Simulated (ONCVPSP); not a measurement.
## Before and after: ONCV potential for curium (Cm)

```
Element                 : Cm
Generator               : ONCVPSP 4.0.1
Type                    : optimised norm-conserving Vanderbilt (ONCV)
Functional              : PBEsol
Relativity              : scalar-relativistic
Frozen core             : [Xe] 4f14 5d10
Valence charge          : 18
Reference configuration : 5f7 6s2 6p6 6d1 7s2
Partial waves           : 6s+7s: rc 2.50 bohr, ncon 4, nbas 7, qcut 4 1/bohr, 2 projectors; 6p: rc 2.85 bohr, ncon 4, nbas 7, qcut 6 1/bohr, 1 projector; 6d: rc 3.10 bohr, ncon 3, nbas 8, qcut 4.8 1/bohr, 2 projectors, debl 2.7 Ha; 5f: rc 1.55 bohr, ncon 4, nbas 9, qcut 13.3 1/bohr, 2 projectors, debl 1.2 Ha
Local potential         : polynomial inside 1.00 bohr (lpopt 5, dvloc0 0 Ha)
Core correction         : Teter function, fcfact 5.75, rcfact 1.75
```

Change: local potential polynomial inside 1.45 bohr (lpopt 5, dvloc0 3 Ha).

Cutoffs: the cutoffs (Ha) at which the residual kinetic energy of the hardest occupied pseudo-wave falls to 1 and 0.1 mHa per electron; they do not see the model core or the augmentation charge, which bear on the density cutoff. Errors are all-electron minus pseudo energies relative to the spin-unpolarised reference configuration.

**Question.** Predict the effect on cutoff, ghosts and configuration errors.

**Answer.** The potential gets neither clearly harder nor softer (58 Ha and 66 Ha → 58 Ha and 66 Ha); the bound ghost in p, s disappears; of the 3 tests that both files solve, the error grows in 1 and shrinks in 0 by more than 15 % and 0.3 meV (median size 29.4 → 28.6 meV); the range in which the s phases agree narrows (upper end 2.4 → 1.0); the range in which the d phases agree widens (upper end 1.1 → 4.1). In the separable form a ghost depends on how the local part lies against the semilocal potential of the channel, so the choice of the local part can create or remove one.

```csv
quantity,base,changed
"cutoff, loose",58 Ha,58 Ha
"cutoff, tight",66 Ha,66 Ha
bound ghosts,"s, p",none
GHOST(+) flags under 300 eV,d at 37.5 eV,s at 32.6 eV
tests with a reliable result,3 of 4,3 of 4
"error for 5f7 6s2 6p6 6d1 7s1, meV [ΔE 7.18 eV]",-6.7,-6.5
"error for 5f7 6s2 6p6 6d1 7s0, meV [ΔE 19.99 eV]",-29,-29
"error for 5f6 6s2 6p6 6d2 7s1, meV [ΔE 13.99 eV]",+29,+101
s: phases at 2.53 bohr within 0.05 rad from the reference energy up to (Ha; the scan ends near 5),2.4,1.0
p: phases at 2.89 bohr within 0.05 rad from the reference energy up to (Ha; the scan ends near 5),-0.0,-0.2
d: phases at 3.14 bohr within 0.05 rad from the reference energy up to (Ha; the scan ends near 5),1.1,4.1
f: phases at 1.57 bohr within 0.05 rad from the reference energy up to (Ha; the scan ends near 5),3.3,to the end of the scan
"rms error of d²Exc/dni dnj with the model core, mHa",3.32,3.32
```

 A true bound ghost makes a file unfit for plane-wave use even where its test errors are small: the radial tests pick states by their node count and pass the ghost by.

Of two timed runs behind this, the shorter needed 7.1 s of wall time and the longer 8.2 s, on one thread (processor not recorded).
